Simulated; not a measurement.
Program: an electronic-structure code. Geometries: PBE0-D4/def2-TZVP. ΔE: electronic, gas phase. CCSD(T)/CBS is the MP2 limit (def2-TZVPP, def2-QZVPP) plus CCSD(T) − MP2 in def2-TZVPP, frozen cores. This one scheme is used for every species. DFT in def2-TZVPP. B3LYP here is the variant with VWN-RPA as its local correlation; programs differ in this. HSE06 is defined as in plane-wave codes. Scalar relativity is left out up to krypton. Each species was taken in one conformer, which may not be the lowest.

Consider the ligand exchange at a Zn–C bond: `O[CH2][ZnH]` + dimethylamine → `C[N](C)[ZnH]` + CH₃OH.

```tsv
level	ΔE (kJ/mol)	difference from CCSD(T)/CBS
LDA (SPW92)	-52.5	3.0
PBE-D4	-47.8	7.7
revPBE-D4	-48.5	7.0
BLYP-D4	-51.5	4.0
r2SCAN-D4	-54.0	1.5
B97M-V	-52.0	3.5
PBE0-D4	-49.9	5.6
B3LYP-D4	-52.9	2.6
r2SCANh-D4	-54.1	1.4
r2SCAN0-D4	-54.2	1.3
HSE06-D4	-49.8	5.7
BHLYP-D4	-55.6	-0.1
CAM-B3LYP-D4	-54.7	0.8
ωB97X-V	-52.5	3.0
ωB97M-V	-49.6	5.9
B2PLYP	-55.0	0.5
PBE-QIDH	-55.4	0.1
revPBE	-42.7	12.8
BLYP	-46.4	9.1
r2SCAN	-53.3	2.2
PBE0	-47.6	7.9
B3LYP	-48.8	6.7
r2SCANh	-53.3	2.2
r2SCAN0	-53.3	2.2
HSE06	-47.7	7.8
BHLYP	-52.1	3.4
CAM-B3LYP	-52.3	3.2
RPA@PBE/def2-TZVPP	-55.4	0.1
MP2/def2-SVP	-64.8	-9.3
CCSD/def2-SVP	-61.3	-5.8
CCSD(T)/def2-SVP	-61.3	-5.8
MP2/def2-TZVPP	-61.6	-6.1
SCS-MP2/def2-TZVPP	-60.0	-4.5
CCSD/def2-TZVPP	-56.2	-0.7
CCSD(T)/def2-TZVPP	-56.9	-1.4
MP2/def2-QZVPP	-61.3	-5.8
SCS-MP2/def2-QZVPP	-59.7	-4.2
HF/CBS(def2)	-56.5	-1.0
MP2/CBS(def2)	-60.2	-4.7
CCSD/CBS(def2)	-54.8	0.7
CCSD(T)/CBS	-55.5	0
```

Largest T1 diagnostic among the species: 0.015.

The D4 term adds −4.1 kJ/mol with B3LYP and −2.3 kJ/mol with PBE0; it sums over pairs of atoms, weighted by their polarisabilities, and B3LYP, whose exchange is more repulsive, gets the larger term. From BLYP to BHLYP (50 % exact exchange), in def2-TZVPP and without D4, ΔE moves by −5.7 kJ/mol.

Wall times of runs on species here (6 to 11 atoms): CCSD(T)/def2-SVP single point (2 runs), 0.55 to 1.4 s each on 2 threads; PBE0-D4/def2-TZVPP single point (4 runs), 1.2 to 3 s each on 2 to 4 threads; B3LYP-D4/def2-TZVPP single point (4 runs), 1.6 to 4.4 s each on 2 to 4 threads; wB97X-V/def2-TZVPP single point (4 runs), 4 to 8.5 s each on 2 to 4 threads; MP2/def2-QZVPP single point, 12 s on 2 threads; CCSD(T)/def2-QZVPP single point, 87 s on 2 threads. They ran on Arm Neoverse V1 or Arm Neoverse V2 (where recorded). Some hosts were shared, and the program was a development build.
